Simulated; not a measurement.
Reaction (formal exchange of groups at the Si–C bond): `C#C[SiH2]C[SiH3]` + `C#C` → `C#C[SiH2]C#C` + `C[SiH3]`

Computed with an electronic-structure code on PBE0-D4/def2-TZVP structures; ΔE is electronic, products minus reactants. CBS: MP2 limit from def2 TZ/QZ plus the TZ coupled-cluster correction, frozen cores. This one scheme is used for every species. Functionals use def2-TZVPP. Each species was taken in one conformer, which may not be the lowest.

`C#C[SiH2]C[SiH3]`:

Cartesian coordinates in Å:
```
C -0.635 3.471 0.109
C -0.482 2.334 -0.264
Si -0.244 0.602 -0.798
C 0.194 -0.478 0.659
Si 0.470 -2.282 0.235
H -0.770 4.477 0.434
H -1.503 0.134 -1.432
H 0.843 0.574 -1.810
H 1.100 -0.080 1.127
H -0.610 -0.406 1.399
H 0.814 -3.065 1.452
H -0.759 -2.863 -0.368
H 1.582 -2.416 -0.743
```

`C#C`:

Cartesian coordinates in Å:
```
C -0.566 -0.193 -0.027
C 0.566 0.193 0.027
H -1.573 -0.535 -0.075
H 1.573 0.535 0.075
```

`C#C[SiH2]C#C`:

Cartesian coordinates in Å:
```
C -0.925 0.442 2.394
C -0.239 0.451 1.403
Si 0.812 0.480 -0.084
C 0.065 -0.554 -1.385
C -0.417 -1.234 -2.255
H -1.533 0.432 3.269
H 0.930 1.873 -0.573
H 2.153 -0.053 0.253
H -0.846 -1.837 -3.022
```

`C[SiH3]`:

Cartesian coordinates in Å:
```
C 0.603 0.225 -0.749
Si -0.540 -0.201 0.670
H 0.952 1.257 -0.670
H 0.090 0.112 -1.707
H 1.477 -0.430 -0.752
H 0.160 -0.044 1.974
H -1.011 -1.608 0.562
H -1.731 0.690 0.672
```

```csv
level,ΔE (kJ/mol),difference from CCSD(T)/CBS
PBE-D4,-29.8,-1.0
r2SCAN-D4,-32.3,-3.5
ωB97X-V,-28.8,0.0
ωB97M-V,-27.6,1.2
B2PLYP,-35.7,-6.9
PBE0,-31.8,-3.0
HF/def2-TZVPP,-38.5,-9.7
MP2/def2-TZVPP,-31.5,-2.7
SCS-MP2/def2-TZVPP,-34.0,-5.2
CCSD/def2-TZVPP,-30.2,-1.4
HF/def2-QZVPP,-38.4,-9.6
MP2/def2-QZVPP,-30.9,-2.1
SCS-MP2/def2-QZVPP,-33.5,-4.7
HF/CBS(def2),-38.4,-9.6
MP2/CBS(def2),-30.6,-1.8
CCSD/CBS(def2),-29.3,-0.5
CCSD(T)/CBS,-28.8,0
```

Largest T1 diagnostic among the species: 0.013.

In def2-TZVPP, CCSD(T) changes the Hartree–Fock value by +8.8 kJ/mol (the triples alone add +0.5 kJ/mol) and MP2 changes it by +7.0 kJ/mol. The D4 term adds +5.6 kJ/mol with B3LYP and +3.2 kJ/mol with PBE0; it sums over pairs of atoms, weighted by their polarisabilities, and B3LYP, whose exchange is more repulsive, gets the larger term.

B3LYP here is the variant with VWN-RPA as its local correlation; programs differ in this.

CCSD(T)/CBS has its own doubt, a few kJ/mol and more with outer-core shells, so smaller differences from it don't rank the levels.

Wall-clock times of runs on species here (4 to 13 atoms): PBE-D4/def2-TZVPP single point (4 runs), 0.4 to 4.9 s each on 2 to 4 threads; B97M-V/def2-TZVPP single point (3 runs), 0.85 to 21 s each on 2 to 4 threads; wB97X-V/def2-TZVPP single point (4 runs), 0.85 to 15 s each on 2 to 4 threads; CCSD(T)/def2-QZVPP single point, 10 s on 2 threads; PBE0-D4/def2-TZVP vibrational analysis (3 runs), 6 s to 4.6 min each on 2 to 4 threads; CCSD(T)/def2-TZVPP single point (4 runs), 1.1 s to 3.5 min each on 2 to 4 threads. They ran on Arm Neoverse V1 or Arm Neoverse V2 (where recorded). Some hosts were shared, and the program was a development build.
